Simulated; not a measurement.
Species: At+. Configuration: [Hg] 6p4 (the NIST ground configuration). Calculated with a radial shooting solver on a logarithmic mesh with Libxc functionals: scalar-relativistic Kohn-Sham, PBEsol, spin-polarised, spherical densities, point nucleus; open shells are filled with parallel spins first (spin-orbit coupling, left out, can overturn this in heavy ions).

Normalised radial functions P(r) = r R(r), r in bohr:

r          5d down    7s up
0.0009641   0.0000   0.0158
0.001328    0.0000   0.0195
0.001828    0.0001   0.0238
0.002538    0.0002   0.0285
0.003496    0.0004   0.0329
0.004852    0.0010   0.0362
0.006682    0.0023   0.0367
0.009276    0.0054   0.0322
0.01277     0.0122   0.0205
0.01759     0.0266   0.0001
0.02442     0.0566  -0.0273
0.03363     0.1106  -0.0508
0.04669     0.1996  -0.0535
0.0643      0.3091  -0.0190
0.08854     0.3874   0.0431
0.1229      0.3246   0.0797
0.1693      0.0349   0.0267
0.235      -0.3889  -0.0840
0.3236     -0.5628  -0.0966
0.4456     -0.1980   0.0479
0.6186      0.5383   0.1663
0.8519      1.0378   0.0479
1.183       0.9795  -0.2004
1.629       0.5816  -0.2610
2.261       0.2179  -0.0120
3.113       0.0508   0.3480
4.288       0.0063   0.5245
5.952       0.0003   0.4173
8.197       0.0000   0.1876
11.38       0.0000   0.0431
15.67       0.0000   0.0047

5d down: eigenvalue -48.376 eV, 2 radial nodes at r = 0.174, 0.490 bohr, <r> = 1.12 bohr, 90 % of the charge inside 1.66 bohr. 7s up (empty): eigenvalue -5.540 eV, 6 radial nodes at r = 0.0176, 0.0714, 0.183, 0.409, 0.908, 2.29 bohr, <r> = 4.95 bohr, 90 % of the charge inside 7.11 bohr.

Time and hardware: the run behind this took 0.46 s on one thread (processor not recorded).
